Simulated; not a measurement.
Program: an electronic-structure code. Geometries: PBE0-D4/def2-TZVP. ΔE: electronic, gas phase. CCSD(T)/CBS is the MP2 limit (def2-TZVPP, def2-QZVPP) plus CCSD(T) − MP2 in def2-TZVPP, frozen cores. This one scheme is used for every species. Functionals use def2-TZVPP. B3LYP here is the variant with VWN-RPA as its local correlation; programs differ in this. One conformer a species, not always the lowest.

Consider the silylene formation by 1,1-elimination: `CN[SiH](C)O` → `CNC` + `O[SiH]`.

```tsv
level	ΔE (kJ/mol)	difference from CCSD(T)/CBS
r2SCAN-D4	344.6	14.7
r2SCANh-D4	347.6	17.7
r2SCAN0-D4	351.7	21.8
BHLYP-D4	338.1	8.2
CAM-B3LYP-D4	329.8	-0.1
B2PLYP	318.7	-11.2
PBE-QIDH	343.4	13.5
revPBE	287.4	-42.5
B3LYP	302.7	-27.2
r2SCANh	344.2	14.3
LC-ωPBE	341.1	11.2
HF/def2-SVP	300.7	-29.2
MP2/def2-TZVPP	342.6	12.7
CCSD(T)/def2-TZVPP	321.0	-8.9
SCS-MP2/def2-QZVPP	333.4	3.5
MP2/CBS(def2)	351.4	21.5
CCSD(T)/CBS	329.9	0
```

Largest T1 diagnostic among the species: 0.016.

From BLYP to BHLYP (50 % exact exchange), in def2-TZVPP and without D4, ΔE moves by +43.1 kJ/mol. At CCSD(T), def2-SVP lies −41.9 kJ/mol from the extrapolated value and def2-TZVPP −8.9 kJ/mol. Leaving LDA and LC-ωPBE aside and taking each functional with its dispersion term where it has one, the values, not all of them listed here, spread over 48.9 kJ/mol, from BLYP-D4 to r2SCAN0-D4. LDA lies +37.3 kJ/mol from PBE without D4.

CCSD(T)/CBS has its own doubt, a few kJ/mol and more with outer-core shells, so smaller differences from it don't rank the levels.

Wall-clock times of runs on species here (4 to 14 atoms): BLYP-D4/def2-TZVPP single point (3 runs), 0.3 to 2.7 s each; CAM-B3LYP-D4/def2-TZVPP single point (3 runs), 0.4 to 4.6 s each; r2SCAN-D4/def2-TZVPP single point (3 runs), 0.8 to 6 s each; PBE0-D4/def2-TZVP vibrational analysis (3 runs), 6 s to 3.7 min each. They ran on 2 to 4 threads of Arm Neoverse V1 or Arm Neoverse V2 (where recorded). Some hosts were shared with other jobs. The program was a development build.
